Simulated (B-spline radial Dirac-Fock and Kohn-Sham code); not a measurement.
## How the settings move the core levels of Am⁴⁺

ΔSCF core binding energies without Breit or QED terms, calculated with a radial atomic solver. Keys: rel is the Hamiltonian (dirac, or spin-free x2c and nr, where L3 and M5 stand for the whole 2p and 3d shells), method is hf or an exchange,correlation pair (spin-unpolarised, also for the hole states), nuc the nuclear model, radius_factor scales its radius, rmax is the box in bohr, h the logarithmic mesh step, order the B-spline order, points the quadrature points per cell, c_factor scales the speed of light, and damp, ndamp, maxit and tol steer the iteration. The run stops when the commutator error falls below 10·tol·max(1, Z/10), or the numerical noise floor, and the energy has settled to about 1e-8 Ha; the virial ratio is −V/T.

Base input:

```json
{"items": [{"Z": 95, "q": 4, "cfg": [[1, 0, 2], [2, 0, 2], [2, 1, 6], [3, 0, 2], [3, 1, 6], [3, 2, 10], [4, 0, 2], [4, 1, 6], [4, 2, 10], [4, 3, 14], [5, 0, 2], [5, 1, 6], [5, 2, 10], [5, 3, 5], [6, 0, 2], [6, 1, 6]], "A": 243, "rrms": 5.9048, "do": "settings", "holes": ["K", "L3", "M5"],
  "settings": [{"rel": "dirac", "method": "hf", "nuc": "fermi", "radius_factor": 1.0, "rmax": 45.0, "h": 0.3, "order": 8, "points": 10, "c_factor": 1.0, "maxit": 60, "damp": 0.5, "ndamp": 3, "tol": 1e-08}]}]}
```

The ground state converged in 11 iterations, with total energy -30479.16383 Ha, virial ratio 1.80386 and highest orbital energy -51.17 eV. ΔSCF binding energies: K (1s) 125845.8 eV, L3 (2p3/2) 18626.8 eV, M5 (3d5/2) 3953.5 eV.

Changes from the base run:

```tsv
changed setting	Δ total energy (Ha)	Δ K (eV)	Δ L3 (eV)	Δ M5 (eV)	iterations
tol = 0.0001	0.00000	0.00	0.00	0.00	9
c_factor = 0.8	-2694.28832	+17460.49	+29.37	-91.97	10
rel = "x2c"; order = 7; damp = 0.8	+90.21996	-154.13	+1237.35	+83.59	11
method = "b88,"	-10.30793	+101.75	-59.05	-31.35	10
rel = "x2c"	+90.21946	-154.13	+1237.34	+83.59	11
method = "b88,"; order = 7; c_factor = 0.8	?	?	?	?	?
order = 7	+0.00056	0.00	0.00	0.00	11
```

**Question.** What does the change method = "b88,"; order = 7; c_factor = 0.8 do?

**Answer.** The total energy moves by -2719.83892 Ha and the binding energies by K +17670.52 eV, L3 -27.14 eV, M5 -122.49 eV; the run takes 10 iterations.
